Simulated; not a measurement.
Consider the ligand exchange at the Si–C bond: `O[SiH2][CH2][SnH3]` + `[NH2][ZnH]` → `O[SiH2][NH][ZnH]` + `[CH3][SnH3]`.

Calculated with an electronic-structure code (gas phase, PBE0-D4/def2-TZVP geometries, no zero-point term in ΔE). CBS: MP2 limit from def2 TZ/QZ plus the TZ coupled-cluster correction, frozen cores. Functionals use def2-TZVPP. B3LYP here is the variant with VWN-RPA as its local correlation; programs differ in this. def2 core potentials past Kr. For Sn outer-core shells are correlated without core-valence functions, which leaves a few kJ/mol of doubt a bond. Scalar relativity is left out up to krypton. One conformer a species, not always the lowest.

```
             level  ΔE (kJ/mol)  difference from CCSD(T)/CBS
            PBE-D4        -69.4                          8.6
         r2SCAN-D4        -80.9                         -2.9
          B3LYP-D4        -78.5                         -0.5
           ωB97X-V        -79.8                         -1.8
           ωB97M-V        -80.1                         -2.1
            r2SCAN        -81.4                         -3.4
              PBE0        -76.7                          1.3
             B3LYP        -80.5                         -2.5
     HF/def2-TZVPP        -96.4                        -18.4
    MP2/def2-TZVPP        -79.3                         -1.3
CCSD(T)/def2-TZVPP        -81.0                         -3.0
     HF/def2-QZVPP        -96.3                        -18.3
    MP2/def2-QZVPP        -77.6                          0.4
SCS-MP2/def2-QZVPP        -80.6                         -2.6
      HF/CBS(def2)        -96.3                        -18.3
    CCSD/CBS(def2)        -79.9                         -1.9
       CCSD(T)/CBS        -78.0                            0
```

Largest T1 diagnostic among the species: 0.016.

From PBE to PBE0 (25 % exact exchange), in def2-TZVPP and without D4, ΔE moves by −6.0 kJ/mol. In def2-TZVPP, CCSD(T) changes the Hartree–Fock value by +15.4 kJ/mol (the triples alone add +1.9 kJ/mol) and MP2 by +17.1 kJ/mol.

Wall-clock times of runs on species here (5 to 12 atoms): PBE-D4/def2-TZVPP single point (4 runs), 0.9 to 2.5 s each on 2 to 4 threads; r2SCAN-D4/def2-TZVPP single point (4 runs), 1.5 to 5.5 s each on 2 to 4 threads; B97M-V/def2-TZVPP single point (2 runs), 2.5 to 3.5 s each on 2 threads; wB97M-V/def2-TZVPP single point (4 runs), 3.3 to 12 s each on 2 to 4 threads; PBE0-D4/def2-TZVP relaxation (4 runs), 4.8 to 73 s each on 2 to 4 threads; CCSD(T)/def2-TZVPP single point (2 runs), 12 s to 2.2 min each on 2 to 4 threads. They ran on Arm Neoverse V1 or Intel Xeon Platinum 8488C (where recorded). Some hosts were shared, so the times are rough. The program was a development build.
